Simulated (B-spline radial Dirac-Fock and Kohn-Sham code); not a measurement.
## Fm⁷³⁺: scattering cross sections and density moments

System: the Fm⁷³⁺ ion, [Ar] 3d9.

Model: Dirac-Fock orbitals of the configuration average with a finite nucleus. Program: a radial B-spline solver.

| Quantity | Value |
| --- | --- |
| Sum of ⟨r⟩ | 2.514 bohr |
| Sum of ⟨r²⟩ | 0.3279 bohr² |
| Sum of ⟨1/r⟩ | 722.16 per bohr |
| Langevin diamagnetic susceptibility | -0.260 × 10⁻⁶ cm³/mol |
| Lamb shielding (α²/3)Σ⟨1/r⟩ | 12820 ppm |

Coherent scattering is the Thomson cross section weighted by f₀², without anomalous dispersion; incoherent scattering is Klein-Nishina weighted by S. The Lamb formula is the non-relativistic shielding expression. Electron correlation is left out. A dash stands where the photon energy is too low for the impulse approximation behind that column.

```
hν (keV)  coherent (b)  incoherent (b)  incoherent per electron (b)
       1         484.7               –                            –
       2         483.8               –                            –
       5         478.0               –                            –
  8.0478         467.2               –                            –
      10         458.0               –                            –
      20         390.7               –                            –
      50         187.0               –                            –
     200         24.57           8.270                        0.306
```

Values without a named source are computed, but for edge energies of neutral atoms, which are taken from tables.
